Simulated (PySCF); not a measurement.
Gas-phase reaction: borazine + 3 O2 = 3 B + 3 NO + 3 H2O

Method: PySCF energies (xtb for GFN2) plus ideal-gas RRHO corrections (1 bar). † marks an energy on the PBE0/def2-TZVP geometry and frequencies; other levels use their own. MP2 freezes the core. 6-31G* has spherical d functions here. Open shells (unrestricted): O2 (multiplicity 3), B (multiplicity 2, electronic degeneracy 6), NO (multiplicity 2, electronic degeneracy 4); the rest are closed-shell singlets. GFN2 has no spin-polarisation term. Spin-orbit splitting is ignored; it lowers the true energy and changes the entropy of B, NO. MP2 isn't extrapolated to the basis-set limit; its ΔH°(298 K) is 1929.3 kJ in def2-SVP and 1817.1 kJ in def2-TZVPP. The harmonic model lacks anharmonicity and excited electronic states, which grow with temperature; levels with a mode under 35 cm⁻¹ are left out.

```json
[
 {"level": "BLYP/def2-TZVP†", "ΔE electronic, kJ": "1858", "ΔH°(298 K), kJ": "1819", "ΔS°(298 K), J/K": "757", "ΔG°(1000 K), kJ": "1049"},
 {"level": "GFN2-xTB", "ΔE electronic, kJ": "2313", "ΔH°(298 K), kJ": "2274", "ΔS°(298 K), J/K": "754", "ΔG°(1000 K), kJ": "1509"},
 {"level": "HF/6-31G*", "ΔE electronic, kJ": "1734", "ΔH°(298 K), kJ": "1692", "ΔS°(298 K), J/K": "760", "ΔG°(1000 K), kJ": "916"},
 {"level": "HF/def2-TZVP†", "ΔE electronic, kJ": "1622", "ΔH°(298 K), kJ": "1584", "ΔS°(298 K), J/K": "757", "ΔG°(1000 K), kJ": "813"},
 {"level": "M06-2X/def2-TZVP†", "ΔE electronic, kJ": "1929", "ΔH°(298 K), kJ": "1890", "ΔS°(298 K), J/K": "757", "ΔG°(1000 K), kJ": "1120"},
 {"level": "MP2/def2-SVP†", "ΔE electronic, kJ": "1968", "ΔH°(298 K), kJ": "1929", "ΔS°(298 K), J/K": "757", "ΔG°(1000 K), kJ": "1159"},
 {"level": "MP2/def2-TZVPP†", "ΔE electronic, kJ": "1856", "ΔH°(298 K), kJ": "1817", "ΔS°(298 K), J/K": "757", "ΔG°(1000 K), kJ": "1047"},
 {"level": "PBE/def2-TZVP†", "ΔE electronic, kJ": "1993", "ΔH°(298 K), kJ": "1954", "ΔS°(298 K), J/K": "757", "ΔG°(1000 K), kJ": "1184"},
 {"level": "PBE0/def2-SVP†", "ΔE electronic, kJ": "2108", "ΔH°(298 K), kJ": "2069", "ΔS°(298 K), J/K": "757", "ΔG°(1000 K), kJ": "1299"},
 {"level": "PBE0/def2-TZVP", "ΔE electronic, kJ": "1984", "ΔH°(298 K), kJ": "1945", "ΔS°(298 K), J/K": "757", "ΔG°(1000 K), kJ": "1175"}
]
```
ΔH° is lowest at HF/def2-TZVP† and highest at GFN2-xTB. No reference value is set beside these.
